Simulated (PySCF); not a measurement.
Species: ZnBr2(SMe2)2, C4H12Br2S2Zn (singlet state).
Bonds: Zn1–Br2, Zn1–Br3, Zn1–S4, Zn1–S13, S4–C5, S4–C6, S13–C14, S13–C15. Hydrogens: H7, H8, H9 on C5; H10, H11, H12 on C6; H16, H17, H18 on C14; H19, H20, H21 on C15.

The calculation used PBE0-D3(BJ)/def2-SVP geometry optimisation, gas phase in PySCF 2.14.0.

Problem. How far are the bound atoms from Zn1?

Solution. 4 atoms: Br2 2.334 Å, Br3 2.342 Å, S13 2.459 Å, S4 2.462 Å. The nearest atom not counted as bound is H7, at 3.05 Å (others tie with it).

Problem. List the angles at Zn1.

Solution. 
```json
{"angle": "Br2–Zn1–Br3", "degrees": "129.9", "distance of the outer atoms (Å)": "4.24"}
{"angle": "Br2–Zn1–S13", "degrees": "106.7", "distance of the outer atoms (Å)": "3.85"}
{"angle": "Br2–Zn1–S4", "degrees": "106.0", "distance of the outer atoms (Å)": "3.83"}
{"angle": "S4–Zn1–S13", "degrees": "105.4", "distance of the outer atoms (Å)": "3.91"}
{"angle": "Br3–Zn1–S13", "degrees": "104.2", "distance of the outer atoms (Å)": "3.79"}
{"angle": "Br3–Zn1–S4", "degrees": "102.6", "distance of the outer atoms (Å)": "3.75"}
```

Problem. Describe the arrangement about Zn1 in numbers.

Solution. Angles from 102.6° to 129.9°; τ4 = (360° − α − β)/141° = 0.87 with α and β the two widest (0 for a square, 1 for a tetrahedron).

Problem. What are the other bond lengths?

Solution. S4–C5 and 3 like bonds 1.806 Å. (A selection.)

Problem. Give some angles away from the centre.

Solution. Zn1–S4–C5 93.0°, Zn1–S4–C6 102.5°, C5–S4–C6 101.2°.

Problem. What are the rotational constants (commonest isotopes, rigid rotor)?

Solution. A = 483.3, B = 390.8, C = 339.4 MHz: an asymmetric top.

Point group: C1 (no symmetry element, even within 0.4 Å). Charge 0, singlet. No frequency check.

The PBE0-D3(BJ)/def2-SVP geometry optimisation behind this (21 atoms in its input) took 10 min on 2 threads of Intel Xeon Platinum 8488C, with a peak memory of 2.2 GiB. The host was shared with other jobs, which can slow a run.
